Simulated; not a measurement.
Gas-phase electronic energies from the program, PBE0-D4/def2-TZVP geometries. CCSD(T)/CBS adds triple-zeta CCSD(T) − MP2 to the extrapolated MP2 energy (def2 sets, frozen cores). This one scheme is used for every species. Functionals use def2-TZVPP. B3LYP here is the variant with VWN-RPA as its local correlation; programs differ in this. For Ti outer-core shells are correlated without core-valence functions, which leaves a few kJ/mol of doubt a bond. Scalar relativity is left out up to krypton. Each species was taken in one conformer, which may not be the lowest.

Consider the ligand exchange at a Ti–O bond: `C[O][Ti]([SH])([Cl])[Cl]` + H–F → `[F][Ti]([SH])([Cl])[Cl]` + CH₃OH.

```tsv
level	ΔE (kJ/mol)
PBE0-D4	-6.4
ωB97X-V	-11.8
ωB97M-V	-11.2
PBE	-15.9
B3LYP	-14.7
HF/def2-TZVPP	-13.2
MP2/def2-QZVPP	14.0
MP2/CBS(def2)	15.3
```

Task: What does CCSD(T)/CBS give? (Estimate.)

Result: the program gave: +5.2 kJ/mol. The listed levels differ from it by -11.6, -17.0, -16.4, -21.1, -19.9, -18.4, 8.8, 10.1 kJ/mol.

Largest T1 diagnostic among the species: 0.026, so the coupled-cluster value is less sure than usual.

From PBE to PBE0 (25 % exact exchange), in def2-TZVPP and without D4, ΔE moves by +4.1 kJ/mol. In def2-TZVPP, CCSD(T) changes the Hartree–Fock value by +17.2 kJ/mol (the triples alone add +4.6 kJ/mol) and MP2 changes it by +27.3 kJ/mol. The D4 term adds +8.9 kJ/mol with B3LYP and +5.4 kJ/mol with PBE0; it sums over pairs of atoms, weighted by their polarisabilities, and B3LYP, whose exchange is more repulsive, gets the larger term.

CCSD(T)/CBS has its own doubt, a few kJ/mol and more with outer-core shells, so smaller differences from it don't rank the levels.

Wall-clock times of runs on species here (2 to 10 atoms): PBE0-D4/def2-TZVPP single point (4 runs), 0.15 to 3.6 s each on 2 to 4 threads, plus one NVIDIA H100 GPU for one of the runs; CCSD(T)/def2-QZVPP single point (2 runs), 0.75 to 87 s each on 2 threads. The processor was AMD EPYC 7R13 (where recorded). Some hosts and some GPUs were shared, so the times are rough. The program was a development build.
